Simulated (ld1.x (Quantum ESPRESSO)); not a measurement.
**Pseudopotential generation for K (Z = 19): ultrasoft, PBE, scalar-relativistic.**

ld1.x (Quantum ESPRESSO) 7.5 input, shortened:

```
&input
   title='K', zed=19., rel=1, dft='PBE', iswitch=3,
   config='[Ar] 3d0.5 4s0.5 4p0'
 /
 &inputp
   pseudotype=3, tm=.true., lloc=-2, rcloc=2.65,
   nlcc=.true., new_core_ps=.true., rcore=1.50
 /
6
3S  1  0   2.00   0.00  1.95  2.45  0.0
4S  2  0   0.50   0.00  1.95  2.45  0.0
3P  2  1   6.00   0.00  2.00  2.75  0.0
4P  3  1   0.00   0.00  2.00  2.75  0.0
3D  3  2   0.50   0.00  3.85  4.25  0.0
3D  3  2   0.00   0.35  3.85  4.25  0.0
 &test
   configts(1)='3s2 3p6 3d0.5 4s0.5 4p0'
 /
```

All-electron outer shells of the reference configuration (PBE, scalar-relativistic, ld1.x):

```csv
shell,level (eV),outermost node (bohr),outermost maximum (bohr)
2s,-354.43,0.11,0.32
2p,-281.15,–,0.26
3s,-36.35,0.48,1.08
3p,-19.82,0.45,1.15
4s,-2.87,1.58,3.93
4p,-1.26,1.86,5.64
3d,-0.38,–,7.81
```

What the tests gave:

```json
{
 "Configuration tests": "test run stopped at test 5 of 7 (negative rho)",
 "Lowest eigenvalue of the overlap operator": "0.07 (s channel)"
}
```

A Bessel basis up to 400 Ry misses an occupied level by 0.68 Ry, so cutoffs and ghosts were not judged. The potential misses its own reference levels by up to 0.6 eV.

Generation and tests took about 5.8 s on one core of a shared server CPU.
